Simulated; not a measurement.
Results of a calculation; reference values are marked as such.
Fm LIV, configuration [Kr] 4d10 4f1. Code: a radial shooting solver on a logarithmic mesh with Libxc functionals. Model: scalar-relativistic Kohn-Sham, LDA (Slater exchange, VWN5 correlation), spin-polarised, spherical densities, finite nucleus; open shells are filled with parallel spins first (spin-orbit coupling, left out, can overturn this in heavy ions); Fermi nuclear charge, rms radius 5.89 fm (estimated from 0.836 A^(1/3) + 0.57 fm).

Unscreened Slater integrals over Kohn-Sham orbitals (cm^-1). They are taken over the spin-up orbitals.

F0(4f,4f): 761250
F2(4f,4f): 411250
F4(4f,4f): 270550
F6(4f,4f): 198690
F0(4f,4d): 717900
F2(4f,4d): 356230
F4(4f,4d): 230880
G1(4f,4d): 351690
G3(4f,4d): 247140
G5(4f,4d): 182980
F0(4f,4p): 718010
F2(4f,4p): 360660
G2(4f,4p): 277530
G4(4f,4p): 206140
F0(4f,4s): 745670
G3(4f,4s): 263620
F0(4d,4d): 694440
F2(4d,4d): 352600
F4(4d,4d): 240180
F0(4d,4p): 693670
F2(4d,4p): 353720
G1(4d,4p): 440010
G3(4d,4p): 281810
F0(4d,4s): 716010
G2(4d,4s): 355290
F0(4p,4p): 695030
F2(4p,4p): 360130
F0(4p,4s): 716830
G1(4p,4s): 475060
F0(4s,4s): 742070

Derived for the open shells (J is the average intra-shell exchange parameter used in DFT+U). 4f: F4/F2 = 0.658, F6/F2 = 0.483, J = (286 F2 + 195 F4 + 250 F6)/6435 = 34200 cm^-1.

Run time: the calculation behind this took 0.19 s of wall time on one thread (processor not recorded).
